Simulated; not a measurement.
Reactions of FH5O2Si2, SMILES `O[Si](O)(F)[SiH3]`.

Program: an electronic-structure code. Geometries: PBE0-D4/def2-TZVP. ΔE: electronic, gas phase. CCSD(T)/CBS is the MP2 limit (def2-TZVPP, def2-QZVPP) plus CCSD(T) − MP2 in def2-TZVPP, frozen cores. This one scheme is used for every species. For Br, Ge, Se outer-core shells are correlated without core-valence functions, which leaves a few kJ/mol of doubt a bond. Scalar relativity is left out up to krypton. Each species was taken in one conformer, which may not be the lowest.

**Question.** Order these by ΔE at CCSD(T)/CBS, lowest first. (An estimate is asked.)
A. `O[Si](O)(F)[SiH3]` + `CN(C)[Si]F` → `O[Si](F)(F)[SiH3]` + `CN(C)[Si]O`
B. `O[Si](O)(F)[SiH3]` + `N=C(Br)CO` → `O[Si](O)([SiH3])Br` + `N=C(F)CO`
C. `O[Si](O)(F)[SiH3]` + `N[SiH](N)Cl` → `N[SiH](Cl)N[SiH3]` + `O[SiH](O)F`
D. `O[Si](O)(F)[SiH3]` + `N=CBO` → `N=C[Si](O)(F)[SiH3]` + `OBO`
E. `O[Si](O)(F)[SiH3]` + `[OH][AlH][SiH3]` → `[SiH3][O][AlH][SiH3]` + `O[SiH](O)F`
F. `O[Si](O)(F)[SiH3]` + `N[CH2][GeH2][NH2]` → `N[Si](O)(O)F` + `N[CH2][GeH2][SiH3]`
G. `O[Si](O)(F)[SiH3]` + `[Cl][Ge]([Cl])([Cl])[SeH]` → `O[Si](O)(F)[SeH]` + `[SiH3][Ge]([Cl])([Cl])[Cl]`

**Answer.** E (-1.23 eV), F (-1.07 eV), C (-0.68 eV), G (-0.42 eV), D (+0.01 eV), A (+0.09 eV), B (+0.68 eV).

Largest T1 diagnostic: 0.014, for `N=CBO`.

Wall-clock times of runs on species here: PBE0-D4/def2-TZVP vibrational analysis (15 runs), 34 s to 3 min each. They ran on 2 to 4 threads of various AMD EPYC, Arm Neoverse and Intel Xeon processors (where recorded), plus one NVIDIA H100 GPU for one of the runs. Some shared hosts and GPUs; development build.
